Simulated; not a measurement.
## Match the barriers

Saddle point of CH$_{6}$F$_{2}$OSi, closed shell (SiH₂F₂ ([F][SiH2][F]) + CH₄O ([CH3][OH]) → CH₄F₂OSi ([CH3][O][SiH]([F])[F]) + H₂; bonds formed: Si1–O7, H2–H6; bonds broken: Si1–H2, H6–O7), PBE0-D4/def2-TZVP structure:

```
atom    x (Å)    y (Å)    z (Å)
 Si1  -0.4901   0.7027  -1.0085
  H2   1.1739   0.9238  -1.3673
  F3  -0.5884  -0.3614  -2.1929
  F4  -1.8790   0.3481  -0.2508
  H5  -0.7671   2.1178  -1.3150
  H6   1.2668   0.3771  -0.3556
  O7   0.4693   0.1637   0.3955
  C8   0.2490  -0.8811   1.3478
  H9   0.5101  -1.8461   0.9121
 H10   0.8628  -0.6794   2.2244
 H11  -0.8069  -0.8652   1.6105
```

Computed with an electronic-structure code (basis: def2-TZVPP, with def2-QZVPP for the basis limit); correlated methods freeze the cores. Extrapolation: Hartree–Fock as exp(−7.88 √X), correlation as X^−2.97. Four methods, as single points on the PBE0-D4 structures, gave these electronic barriers from the start structure: 15.57, 27.65, 30.63, 44.53 kcal/mol.

(1) The methods were, in alphabetical order, HF, MP2, PBE0-D4, SPW92. Which gave which? (A judgement: the text doesn't fix the answer.)

T1 diagnostic: at most 0.012.

Answers

(1) The calculation gives: SPW92 15.57; PBE0-D4 27.65; MP2 30.63; HF 44.53 kcal/mol. For comparison, CCSD(T) at an estimated basis limit (MP2 extrapolated from triple and quadruple zeta, plus CCSD(T) − MP2 in triple zeta) gives 31.28 kcal/mol.

Labels in which every atom is bracketed show which atoms are joined, not bond orders.

For scale, one of the runs: CCSD(T)/def2-TZVPP, 250 basis functions, launched by `dft run in.yaml --threads 8 --pin off --events-out ev --progress --plain --max-ram 19148MiB`. Time: 29 s of wall clock on 8 CPU threads of an Intel Xeon 6975P-C; the host was shared. Peak host memory: 6 GiB.
